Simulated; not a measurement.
All-electron atom: Md XLVI in [Kr] 4d10 4f10 (the NIST ground configuration).

Calculated with a radial shooting solver on a logarithmic mesh with Libxc functionals: scalar-relativistic Kohn-Sham, PBE, spin-unpolarised, spherical densities, point nucleus.

Energy parts (hartree):
total: -34450.7406
kinetic: 42858.6868
electron-nucleus: -85331.3910
Hartree: 8507.4066
exchange-correlation: -485.4431

Orbitals (lengths in bohr, moments of r in powers of bohr; <r^-3> diverges for s and p1/2):
orbital	occ.	eigenvalue (hartree)	<r^2>	<r^-3>	<1/r>
1s	2	-5459.253	0.0001975	-	148.2
2s	2	-1113.648	0.002914	-	34.92
2p	6	-901.7705	0.002772	71640	27.28
3s	2	-337.9631	0.01864	-	12.75
3p	6	-280.2968	0.02086	18200	10.65
3d	10	-238.2687	0.01748	1836	9.755
4s	2	-135.1576	0.08087	-	5.731
4p	6	-115.7178	0.09526	5412	4.932
4d	10	-99.36852	0.09931	522.1	4.500
4f	10	-83.72655	0.08695	126.2	4.203
5s	0	-70.84226	0.2667	-	3.025
5p	0	-63.00391	0.3125	2055	2.691

The highest occupied level is 4f at -2278.3 eV. For comparison, the ionisation energy in NIST's Atomic Spectra Database is 2200 eV (theoretical). In exact Kohn-Sham theory the highest level is minus the ionisation energy, but local and semilocal functionals leave it too shallow, through self-interaction and a potential that decays too fast; potentials with the right tail come closer.

Beside tabulated values, note that spin-unpolarised runs miss the spin-polarisation part of the exchange energy of open shells, and scalar-relativistic runs lack spin-orbit coupling.

The calculation behind this took 0.14 s of wall time on one thread (processor not recorded).
